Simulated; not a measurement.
```yaml
crystal:
  periodic: [false, false, false]
  atoms:
    - {symbol: B, position_ang: [0.042781, -0.038195, 0.043989]}
    - {symbol: C, position_ang: [-0.872296, 0.457964, 1.256354]}
    - {symbol: C, position_ang: [1.340158, -0.848832, 0.296745]}
    - {symbol: H, position_ang: [-0.744890, -0.656895, -0.885254]}
    - {symbol: B, position_ang: [-0.500805, 0.375637, -1.621265]}
    - {symbol: H, position_ang: [-1.505087, 0.912294, -1.688953]}
    - {symbol: H, position_ang: [0.095714, -0.002580, -2.520150]}
    - {symbol: H, position_ang: [0.225792, 1.043589, -0.814899]}
    - {symbol: H, position_ang: [-0.244796, 1.070403, 1.889452]}
    - {symbol: H, position_ang: [-1.111533, -0.469578, 1.867276]}
    - {symbol: H, position_ang: [-1.741362, 1.046871, 1.002892]}
    - {symbol: H, position_ang: [1.190166, -1.745939, 0.746236]}
    - {symbol: H, position_ang: [2.005260, -0.257419, 0.877572]}
    - {symbol: H, position_ang: [1.885104, -1.070985, -0.675740]}
basis:
  gaussian: {orbitals: aug-cc-pVDZ, fitting: {mean_field: def2-universal-jkfit}}
hamiltonian: {xc: {name: PBE0}}
output: {forces: true}
```

```sh
$ dft run in.yaml --threads 4 --pin off --events-out ev --progress --plain --max-ram 3916MiB
```

It prints (some lines left out):

```
Functional definition: PBE0
480 factors; integrals over basis functions are off by at most 2.6e-1 eV
mean field evaluation 1: about -3573.3503 eV, gradient 6.8e1 eV
mean field evaluation 2: about -3571.7980 eV, gradient 6.9e1 eV
mean field evaluation 4: about -3584.9547 eV, gradient 2.7e0 eV
mean field evaluation 8: about -3584.9738 eV, gradient 7.7e-2 eV
mean field -3584.97376705 eV, -131.7453559565 hartree, gradient 2.9e-5 eV, S^2 0.000000; 0 other end points of the search recorded, 0 dependent functions left out
reference -3584.97384147 eV, -131.7453586915 hartree; 16, 16 occupied and 166, 166 virtual orbitals, 480 factors
Total energy: -3584.97384147 eV, -131.7453586915 hartree
Atom 0 at     0.042781    -0.038195     0.043989 Å, force    -1.245354     0.506144    -0.080747 eV/Å
Atom 1 at    -0.872296     0.457964     1.256354 Å, force     0.752078    -1.575491     0.028186 eV/Å
Atom 2 at     1.340158    -0.848832     0.296745 Å, force     0.946214     2.076362    -3.615026 eV/Å
Atom 3 at    -0.744890    -0.656895    -0.885254 Å, force     0.054620    -0.079571     0.094508 eV/Å
Atom 4 at    -0.500805     0.375637    -1.621265 Å, force     0.287926    -0.636627     1.378576 eV/Å
Atom 5 at    -1.505087     0.912294    -1.688953 Å, force    -1.405443     0.915029    -0.314086 eV/Å
Atom 6 at     0.095714    -0.002580    -2.520150 Å, force     0.869203    -0.358854    -1.272848 eV/Å
Atom 7 at     0.225792     1.043589    -0.814899 Å, force     0.313810    -0.008288     0.229033 eV/Å
Atom 8 at    -0.244796     1.070403     1.889452 Å, force     0.355423     0.379084     0.570618 eV/Å
Atom 9 at    -1.111533    -0.469578     1.867276 Å, force    -0.124832     1.017698    -0.476888 eV/Å
Atom 10 at    -1.741362     1.046871     1.002892 Å, force    -0.602768     0.002167    -0.148372 eV/Å
Atom 11 at     1.190166    -1.745939     0.746236 Å, force    -0.625192    -3.054502     1.792008 eV/Å
Atom 12 at     2.005260    -0.257419     0.877572 Å, force     0.913027     0.600391     0.915039 eV/Å
Atom 13 at     1.885104    -1.070985    -0.675740 Å, force    -0.488712     0.216458     0.899999 eV/Å
Dipole moment:     0.093096    -0.045884     0.174977 e Å
```

It took 1.4 s on 4 threads of Arm Neoverse V2 on a shared host.
